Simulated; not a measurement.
NiBr2(pzH)2 (C6H8Br2N4Ni), relaxed as a triplet with UKS PBE-D4/def2-SVP, starting from the GFN2-xTB geometry. Force threshold 0.03 eV/Å.

Another isomer (triplet) lies 0.30 eV lower at PBE-D4/def2-SVP; other spin states weren't run for this one.

Start:

```xyz
21

Br   -1.5588    2.9724    0.6404
Br   -2.6785   -0.5476    2.0651
C     1.4774   -0.3224    1.7241
C     2.7843    0.1130    1.9524
C     2.7498    1.4724    1.7323
C    -0.8189   -0.0540   -2.1239
C    -1.0889   -1.0817   -3.0298
C    -1.8497   -1.9873   -2.3240
N     0.7070    0.7024    1.3897
N     1.4903    1.7821    1.3967
N    -1.3775   -0.3203   -0.9525
N    -1.9966   -1.4942   -1.0872
Ni   -1.3317    0.7607    0.8564
H     1.0770   -1.3154    1.7962
H     3.6245   -0.4838    2.2382
H     3.5204    2.2133    1.7923
H     1.0939    2.6903    1.1833
H    -0.2604    0.8493   -2.2780
H    -0.7732   -1.1446   -4.0496
H    -2.2809   -2.9222   -2.6182
H    -2.5095   -1.8825   -0.3038
```

```tsv
step	energy (eV)	largest force component (eV/Å)	SCF passes
1	-193378.8080	1.427	56
2	-193379.2688	0.630	37
3	-193379.3833	0.465	36
4	-193379.3975	0.191	31
5	-193379.4110	0.109	26
6	-193379.4179	0.029	30
7	-193379.4217	0.080	31
8	-193379.4250	0.136	31
9	-193379.4275	0.111	26
10	-193379.4308	0.058	29
11	-193379.4309	0.085	29
12	-193379.4318	0.034	26
13	-193379.4319	0.023	26
```

Force components are those of the run's own axes.

End:

```xyz
21

Br   -1.257    3.054    0.217
Br   -2.370   -0.960    2.102
C     1.304   -0.378    1.911
C     2.645    0.028    2.075
C     2.684    1.345    1.605
C    -0.959    0.180   -2.132
C    -1.149   -0.891   -3.031
C    -1.671   -1.929   -2.252
N     0.584    0.624    1.374
N     1.432    1.651    1.193
N    -1.336   -0.190   -0.894
N    -1.757   -1.463   -0.984
Ni   -1.304    0.753    0.834
H     0.805   -1.323    2.159
H     3.476   -0.553    2.488
H     3.500    2.073    1.540
H     1.008    2.519    0.808
H    -0.590    1.198   -2.298
H    -0.945   -0.909   -4.106
H    -1.985   -2.947   -2.508
H    -2.113   -1.881   -0.101
```

By distances, no bond broke or formed. The bond that changes most is Br2–Ni13, from 2.23 to 2.38 Å (atoms count from 1).

The force fell under the threshold at step 6, but the optimiser went on and released 0.014 eV more. No frequencies were taken in this run, so the end may be a saddle point.

Hardware: 2 threads of AMD EPYC 7R13 on a shared host and a share (18 GiB) of an NVIDIA H100 80GB HBM3. Wall time 37 s, peak host memory 0.98 GiB.
